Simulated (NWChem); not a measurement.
Molecule: InH$_{3}$OCl$_{2}$; SMILES of its parts O.[Cl][InH][Cl]

```xyz
7

In     0.1302     0.0000     0.5733
H      0.4160    -0.0006     2.2526
Cl    -0.4353     1.9541    -0.6570
Cl    -0.4312    -1.9542    -0.6589
O      2.0991     0.0023    -0.6669
H      1.9567    -0.7701    -1.2391
H      1.9555     0.7749    -1.2385
```
Atoms are numbered in this order, from 1.

Level: PBE0/def2-SVP with def2 effective core potentials on In (NWChem), optimised geometry, unscaled harmonic frequencies. def2 effective core potentials on In; no spin-orbit coupling.

```json
[
 {"frequency (cm⁻¹)": "72", "IR intensity (km/mol)": "0.1"},
 {"frequency (cm⁻¹)": "99", "IR intensity (km/mol)": "8.8"},
 {"frequency (cm⁻¹)": "113", "IR intensity (km/mol)": "35.6"},
 {"frequency (cm⁻¹)": "289", "IR intensity (km/mol)": "21.1"},
 {"frequency (cm⁻¹)": "307", "IR intensity (km/mol)": "37.9"},
 {"frequency (cm⁻¹)": "354", "IR intensity (km/mol)": "115.3"},
 {"frequency (cm⁻¹)": "356", "IR intensity (km/mol)": "18.1"},
 {"frequency (cm⁻¹)": "429", "IR intensity (km/mol)": "24.3"},
 {"frequency (cm⁻¹)": "468", "IR intensity (km/mol)": "66.1"},
 {"frequency (cm⁻¹)": "585", "IR intensity (km/mol)": "435.0"},
 {"frequency (cm⁻¹)": "635", "IR intensity (km/mol)": "32.7"},
 {"frequency (cm⁻¹)": "1618", "IR intensity (km/mol)": "64.8"},
 {"frequency (cm⁻¹)": "1881", "IR intensity (km/mol)": "104.5"},
 {"frequency (cm⁻¹)": "3749", "IR intensity (km/mol)": "51.0"},
 {"frequency (cm⁻¹)": "3838", "IR intensity (km/mol)": "151.8"}
]
```

The zero-point energy is 21.1 kcal/mol, the thermal correction to the enthalpy at 298.15 K (with zero-point energy) is 26.4 kcal/mol and the heat capacity Cv is 23.1 cal/(mol K). The entropy at 298.15 K and 1 atm (symmetry number 1) is 88.6 cal/(mol K).

Rigid rotor and harmonic oscillator; modes under 100 cm⁻¹ make the entropy uncertain.
